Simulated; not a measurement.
Species: Rb. Configuration: [Kr] 5s1. Method: scalar-relativistic Kohn-Sham, PBEsol, spin-polarised, spherical densities, finite nucleus; open shells are filled with parallel spins first (spin-orbit coupling, left out, can overturn this in heavy ions); Fermi nuclear charge, rms radius 4.2036 fm; computed with a radial shooting solver on a logarithmic mesh with Libxc functionals.

Normalised radial functions P(r) = r R(r), r in bohr:

```
   r/bohr * 3d up, o 4s up, + 4p up (the largest magnitude, 1.37, reaches the edge; | marks zero, & curves that meet)
 0.002163                             &o
 0.002955                             &o
 0.004037                             & o
 0.005515                             & o
 0.007535                             & o
  0.01029                             &  o
  0.01395                             *+ o
  0.01906                             *+  o
  0.02604                             * +o
  0.03557                             |*&
   0.0486                             o* +
  0.06639                           o |  *+
   0.0907                        o    |    &
   0.1229                       o     |   +    *
   0.1679                         o   |+            *
   0.2294                          +  | o                  *
   0.3134                      +      |       o                 *
   0.4282                     +       |        o                 *
    0.585                           + | o                    *
   0.7991                   o         |     +        *
    1.083           o                 |       *     +
     1.48           o                 |  *             +
    2.021                  o          |*           +
    2.762                        o    *      +
    3.773                            o*  +
    5.154                             &+
    7.041                             &
    9.543                             &
    13.04                             &
    17.81                             &
    24.33                             &
```

3d up: eigenvalue -103.91 eV, 0 radial nodes, <r> = 0.526 bohr, 90 % of the charge inside 0.856 bohr. 4s up: eigenvalue -31.838 eV, 3 radial nodes at r = 0.0515, 0.209, 0.618 bohr, <r> = 1.46 bohr, 90 % of the charge inside 2.15 bohr. 4p up: eigenvalue -15.932 eV, 2 radial nodes at r = 0.187, 0.641 bohr, <r> = 1.73 bohr, 90 % of the charge inside 2.63 bohr.

The run behind this took 0.2 s on one thread (processor not recorded).
